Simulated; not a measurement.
Lu, 71 electrons, occupied as [Kr] 4d10 4f14 5s2 5p5.75 5d1.25 6s2 (fractional occupations, a model configuration). Calculated with a radial shooting solver on a logarithmic mesh with Libxc functionals: scalar-relativistic Kohn-Sham, SOGGA, spin-polarised, spherical densities, point nucleus; open shells are filled with parallel spins first (spin-orbit coupling, left out, can overturn this in heavy ions).

Local quantities along the radius. ELF = 1/(1 + alpha^2) is the electron localisation function; alpha = (tau - tau_W)/tau_unif compares the Pauli kinetic energy density with that of the uniform gas (summed over spins); r v_xc is r times the local exchange-correlation potential of spin up (hartree bohr). tau is taken from the large components.

r (bohr)     ELF    alpha    r v_xc
0.0009719  0.999  0.02335   -0.1066
0.001141   0.999  0.02393   -0.1160
0.001338   0.999  0.02474   -0.1271
0.001571   0.999  0.02584   -0.1402
0.001843   0.999  0.02729   -0.1553
0.00218    0.999  0.02929   -0.1735
0.002559   0.999  0.03180   -0.1932
0.003003   0.999  0.03510   -0.2151
0.003524   0.998  0.03948   -0.2393
0.004135   0.998  0.04535   -0.2657
0.004853   0.997  0.05336   -0.2940
0.005695   0.996  0.06453   -0.3240
0.006683   0.994  0.08051   -0.3550
0.007842   0.989   0.1040   -0.3862
0.009203   0.981   0.1396   -0.4167
0.0108     0.963   0.1951   -0.4453
0.01267    0.925   0.2837   -0.4706
0.01499    0.841   0.4353   -0.4927
0.01759    0.695   0.6618   -0.5091
0.02065    0.514   0.9730   -0.5224
0.02423    0.375    1.290   -0.5370
0.02843    0.329    1.427   -0.5628
0.03337    0.380    1.277   -0.6121
0.03916    0.510   0.9808   -0.6839
0.04595    0.650   0.7330   -0.7619
0.05392    0.732   0.6049   -0.8296
0.06328    0.733   0.6033   -0.8761
0.07426    0.640   0.7497   -0.8966
0.08714    0.469    1.065   -0.8970
0.1023     0.349    1.366   -0.9046
0.121      0.392    1.247   -0.9728
0.142      0.561   0.8844    -1.086
0.1666     0.702   0.6521    -1.182
0.1955     0.721   0.6227    -1.214
0.2294     0.576   0.8586    -1.172
0.2692     0.320    1.456    -1.089
0.3159     0.268    1.655    -1.093
0.3708     0.470    1.061    -1.243
0.4351     0.670   0.7012    -1.372
0.5106     0.710   0.6390    -1.425
0.5992     0.631   0.7648    -1.383
0.7031     0.474    1.054    -1.284
0.8251     0.356    1.345    -1.191
0.9761     0.373    1.296    -1.157
1.145      0.479    1.044    -1.155
1.344      0.545   0.9144    -1.127
1.577      0.494    1.011    -1.054
1.851      0.336    1.404   -0.9447
2.172      0.192    2.049   -0.8366
2.549      0.164    2.256   -0.7793
2.992      0.269    1.648   -0.7907
3.511      0.474    1.054   -0.7994
4.12       0.596   0.8232   -0.7645
4.835      0.561   0.8854   -0.6473
5.673      0.382    1.271   -0.5060
6.711      0.149    2.391   -0.4337
7.876      0.033    5.440   -0.3704
9.242      0.004    15.19   -0.2622
10.85      0.000    50.48   -0.1683
12.73      0.000    190.0  -0.09909

On this mesh the ELF has minima near r = 0.028, 0.10, 0.32, 0.83, 2.5 bohr, which separate the shells, and maxima near 0.063 (0.73), 0.20 (0.72), 0.51 (0.71), 1.3 (0.54), 4.1 (0.60).

The calculation behind this took 0.39 s of wall time on one thread of Arm Neoverse V2. The host was shared, so the time is rough.
